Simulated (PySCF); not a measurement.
Compound: C3H5BO2.
Geometry (PBE0-D3(BJ)/def2-SVP, Å), atoms numbered from 1 in this order:
```
atom  x, y, z in Å
O1     1.2645    0.7945    1.1151
B2     1.0688   -0.1194    0.1167
O3     2.1494   -0.7294   -0.4359
C4    -0.3746   -0.4651   -0.3906
C5    -1.5492   -0.3425    0.5716
C6    -1.4626    0.5973   -0.3108
H7     0.4243    1.1536    1.4231
H8     2.9705   -0.4272   -0.0320
H9    -0.4579   -1.2135   -1.1955
H10   -2.0633   -0.8196    1.4022
H11   -1.8486    1.5031   -0.7719
```

Method: PBE0-D3(BJ)/def2-SVP geometry optimisation, gas phase in PySCF 2.14.0.

Take the most abundant isotopes and a rigid rotor. The values belong to one conformer with, in the numbering `[OH:1][B:2]([OH:3])[CH:4]1[CH:5]=[CH:6]1`, H–O1–B2–O3 180°, O1–B2–O3–H 0°, O1–B2–C4–C5 -29°.

Question: Give the principal moments of inertia and the rotational constants in cm⁻¹.

Answer: Ia = 66.27, Ib = 194.22, Ic = 230.22 u·Å²; 505379 MHz·u·Å²/I gives 7626, 2602 and 2195 MHz, that is A = 0.25436, B = 0.08679, C = 0.07322 cm⁻¹.

Question: Classify the top.

Answer: An asymmetric top; Ray's κ = -0.850.

Question: What does the inertial defect say?

Answer: Not planar: Δ = Ic − Ia − Ib = -30.28 u·Å². For a rigid frame Δ = −2 Σ m c², so Σ m c² = 15.14 u·Å² lies off the ab plane: 5.12 from hydrogen and 10.02 from heavier atoms. The atom farthest from that plane is 1.60 Å away.

Question: Give the other two planar moments, Paa and Pbb, and the rms extents of the mass along the axes.

Answer: Paa = Σ m a² = (Ib + Ic − Ia)/2 = 179.09 and Pbb = Σ m b² = (Ia + Ic − Ib)/2 = 51.14 u·Å². With the mass M = 84.04 u, the rms extents √(P/M) along a, b and c are 1.46, 0.78, 0.42 Å.

Question: Where do the levels up to J = 2 lie, in MHz?

Answer: Above 0(0,0):
J = 1: 1(0,1) 4797, 1(1,1) 9821, 1(1,0) 10228
J = 2: 2(0,2) 14368, 2(1,2) 19008, 2(1,1) 20229, 2(2,1) 35299, 2(2,0) 35323

Question: Predict some low-J microwave lines.

Answer: The dipole components are |μa| = 1.35 D, |μb| = 1.27 D, |μc| = 0.00 D; the mirror of this Cs structure is the ab plane, so μc vanishes by symmetry and there are no c-type lines. Intensities carry the squares of the components, which stand as 1.00 : 0.89 (a : b). Some lines, for components of 0.1 D or more:

```
type  branch         J(Ka,Kc)    MHz  lower level (cm⁻¹)
   a       Q  3(1,2) ← 3(1,3)   2440               1.093
   b       R  2(0,2) ← 1(1,1)   4547               0.328
   b       Q  5(1,4) ← 5(0,5)   8902               2.374
   b       R  3(0,3) ← 2(1,2)   9657               0.634
   b       R  1(1,1) ← 0(0,0)   9821               0.000
   b       R  5(1,4) ← 4(2,3)  11197               2.297
   b       Q  5(2,3) ← 5(1,4)  13539               2.670
   a       R  3(1,3) ← 2(1,2)  13767               0.634
   a       R  3(2,2) ← 2(2,1)  14392               1.177
   a       R  4(1,4) ← 3(1,3)  18330               1.093
   b       R  5(0,5) ← 4(1,4)  20050               1.705
   a       R  5(1,5) ← 4(1,4)  22874               1.705
   a       R  5(2,3) ← 4(2,2)  24385               2.309
   b       R  2(2,1) ← 1(1,0)  25072               0.341
   b       Q  5(3,2) ← 5(2,3)  25560               3.122
   b       Q  4(3,2) ← 4(2,3)  26212               2.297
   b       R  5(1,5) ← 4(0,4)  26358               1.588
   b       Q  5(4,2) ← 5(3,3)  36527               3.974
   b       R  4(3,1) ← 3(2,2)  45389               1.658
   b       Q  5(5,0) ← 5(4,1)  46993               5.192
   b       R  4(4,1) ← 3(3,0)  55781               2.530
   b       R  5(5,1) ← 4(4,0)  71032               4.390
```

Question: Estimate the classical rotational partition function at 10 K, 25 K and 100 K.

Answer: Point group Cs, symmetry number σ = 1; q = (√π/σ)·√((kT/h)³/(ABC)), k/h = 20836.6 MHz/K: 808 at 10 K, 3190 at 25 K, 25500 at 100 K.

Whether it is a minimum is left open (no frequencies). No vibrational averaging or centrifugal distortion is included, and the geometry carries the error of its method. Quadrupole hyperfine structure (11B) is left out.

On an Arm Neoverse V1 with one thread (shared host), this took 22 s of wall time. That covers the optimisation of the geometry.
